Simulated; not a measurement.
Consider the formal exchange of groups at the Si–Cl bond: `F[SiH2]N[SiH2]Cl` + `[SiH3]C/C=C/Cl` → `F[SiH2]N[SiH2][SiH3]` + `Cl/C=C/CCl`.

Program: an electronic-structure code. Geometries: PBE0-D4/def2-TZVP. ΔE: electronic, gas phase. CCSD(T)/CBS is the MP2 limit (def2-TZVPP, def2-QZVPP) plus CCSD(T) − MP2 in def2-TZVPP, frozen cores. Double bonds are as drawn, so ΔE can hold a change between cis and trans. Functionals use def2-TZVPP. Each species was taken in one conformer, which may not be the lowest.

`F[SiH2]N[SiH2]Cl`:

Cartesian coordinates in Å:
```
F -1.331 -0.621 -2.102
Si -0.727 0.593 -1.256
N -0.482 0.184 0.389
Si 0.935 -0.448 1.125
Cl 0.901 -2.499 1.289
H 0.587 0.927 -1.843
H -1.718 1.688 -1.346
H -1.308 0.193 0.972
H 1.058 0.070 2.504
H 2.084 -0.088 0.269
```

`[SiH3]C/C=C/Cl`:

Cartesian coordinates in Å:
```
Si 0.251 0.769 1.617
C 0.817 0.228 -0.102
C -0.078 -0.818 -0.667
C -0.923 -0.604 -1.664
Cl -1.987 -1.812 -2.274
H 0.142 -0.417 2.508
H -1.078 1.427 1.524
H 1.231 1.723 2.203
H 1.842 -0.150 -0.013
H 0.852 1.110 -0.747
H -0.052 -1.803 -0.208
H -1.016 0.346 -2.176
```

`F[SiH2]N[SiH2][SiH3]`:

Z-matrix (Å, degrees):
```
Si
N 1 1.706
F 1 1.602 2 112.5
H 1 1.478 2 108.9 3 -117.7
H 1 1.480 2 109.2 3 117.5
Si 2 1.740 1 127.7 3 84.7
H 2 1.011 1 115.7 3 -86.3
Si 6 2.344 2 111.8 1 -113.6
H 6 1.491 2 110.7 1 124.5
H 6 1.487 2 106.1 1 6.9
H 8 1.489 6 110.7 2 -175.4
H 8 1.487 6 110.6 2 63.6
H 8 1.490 6 109.6 2 -55.9
```

`Cl/C=C/CCl`:

Cartesian coordinates in Å:
```
Cl 0.043 1.056 -2.726
C -0.117 0.847 -1.031
C 0.228 -0.263 -0.398
C 0.089 -0.396 1.070
Cl -1.103 -1.671 1.491
H -0.529 1.713 -0.527
H 0.622 -1.111 -0.948
H -0.257 0.528 1.532
H 1.025 -0.703 1.537
```

```csv
level,ΔE (eV)
PBE-D4,1.57
r2SCAN-D4,1.74
```

(1) What does CCSD(T)/CBS give? (Estimate.)

Largest T1 diagnostic among the species: 0.012.

## Answers

(1) The calculation gave: +1.77 eV. The listed levels differ from it by -0.20, -0.03 eV.

From PBE to PBE0 (25 % exact exchange), in def2-TZVPP and without D4, ΔE moves by +0.09 eV.

CCSD(T)/CBS has its own doubt, a few kJ/mol and more with outer-core shells, so smaller differences from it don't rank the levels.

Wall-clock times of runs on species here (9 to 13 atoms): PBE-D4/def2-TZVPP single point (4 runs), 2.1 to 2.9 s each; PBE0-D4/def2-TZVPP single point (4 runs), 2.5 to 3.6 s each; r2SCAN-D4/def2-TZVPP single point (4 runs), 4 to 5.5 s each; PBE0-D4/def2-TZVP relaxation (4 runs), 23 to 95 s each; PBE0-D4/def2-TZVP vibrational analysis, 1.9 min; CCSD(T)/def2-TZVPP single point (4 runs), 94 s to 4.4 min each. They ran on 4 threads of AMD EPYC 7B13 or Arm Neoverse V2 (where recorded). Some hosts were shared, and the program was a development build.
